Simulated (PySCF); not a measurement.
Worked example for 1,1,1,3,3,3-hexafluoro-2-propanol: proton affinity at atom O1

Structure: `OC(C(F)(F)F)C(F)(F)F` (C3H2F6O). Non-hydrogen atoms are numbered in `[OH:1][CH:2]([C:3]([F:4])([F:5])[F:6])[C:7]([F:8])([F:9])[F:10]`.

Computed at ωB97X-D3(BJ)/def2-TZVP // PBE0-D3(BJ)/def2-SVP with PySCF (density fitting, grid level 2). Thermal corrections: PBE0-D3(BJ)/def2-SVP frequencies, unscaled, ideal gas at 298.15 K and 1 bar, quasi-RRHO entropy.

Step: `[OH2+]C(C(F)(F)F)C(F)(F)F` → `OC(C(F)(F)F)C(F)(F)F` + H⁺.

```csv
species,charge,multiplicity,E / Eh
[OH2+]C(C(F)(F)F)C(F)(F)F,1,1,-790.525858
OC(C(F)(F)F)C(F)(F)F,0,1,-790.258894
```

Thermal terms, products less reactant: Δ(H − E) = -25.81 kJ/mol, Δ(G − E) = -57.51 kJ/mol (the bare proton has no electronic energy, H = 5/2 RT). 1 Eh = 2625.50 kJ/mol.

Problem. What are ΔE, ΔH and ΔG of this step?

Solution. ΔE = 0.266964 Eh = 700.91 kJ/mol; ΔH = 675.1 kJ/mol; ΔG = 643.4 kJ/mol, all in the gas phase at 298.15 K and 1 bar. The digits show the arithmetic; the method itself can be off by 10 kJ/mol or more.

Run times: 3 timed runs behind this (inputs of 12 to 13 atoms) took 31 s to 25 min of wall time each, on one thread of Arm Neoverse V2. The hosts were shared with other jobs, which can slow a run.
